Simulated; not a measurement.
Consider the hydrogenolysis of a C–B bond: `BC[SiH2]CF` + H₂ → `C[SiH2]CF` + BH₃.

Computed with an electronic-structure code on PBE0-D4/def2-TZVP structures; ΔE is electronic, products minus reactants. CCSD(T)/CBS adds triple-zeta CCSD(T) − MP2 to the extrapolated MP2 energy (def2 sets, frozen cores). This one scheme is used for every species. Functionals use def2-TZVPP. One conformer a species, not always the lowest.

```csv
level,ΔE (eV)
BLYP-D4,0.10
B97M-V,0.08
B2PLYP,0.00
LC-ωPBE,0.02
HF/def2-SVP,-0.27
MP2/def2-SVP,0.06
HF/def2-TZVPP,-0.26
SCS-MP2/def2-TZVPP,0.00
```

Q: What does CCSD(T)/CBS give? (Best estimate.)

A: The calculation gave: +0.06 eV. The listed levels differ from it by 0.04, 0.02, -0.06, -0.04, -0.33, 0.00, -0.32, -0.06 eV.

Largest T1 diagnostic among the species: 0.011.

From PBE to PBE0 (25 % exact exchange), in def2-TZVPP and without D4, ΔE moves by −0.06 eV. At CCSD(T), def2-SVP lies −0.05 eV from the extrapolated value and def2-TZVPP −0.02 eV. In def2-TZVPP, CCSD(T) changes the Hartree–Fock value by +0.30 eV (the triples alone add +0.06 eV) and MP2 changes it by +0.35 eV.

CCSD(T)/CBS has its own doubt, a few kJ/mol and more with outer-core shells, so smaller differences from it don't rank the levels.

Wall-clock times of runs on species here (2 to 13 atoms): BLYP-D4/def2-TZVPP single point (4 runs), 0.1 to 2.8 s each; CCSD(T)/def2-TZVPP single point (4 runs), 0.1 s to 8.8 min each. They ran on 2 to 4 threads of Arm Neoverse V1 or Arm Neoverse V2 (where recorded). Some hosts were shared, so the times are rough. The program was a development build.
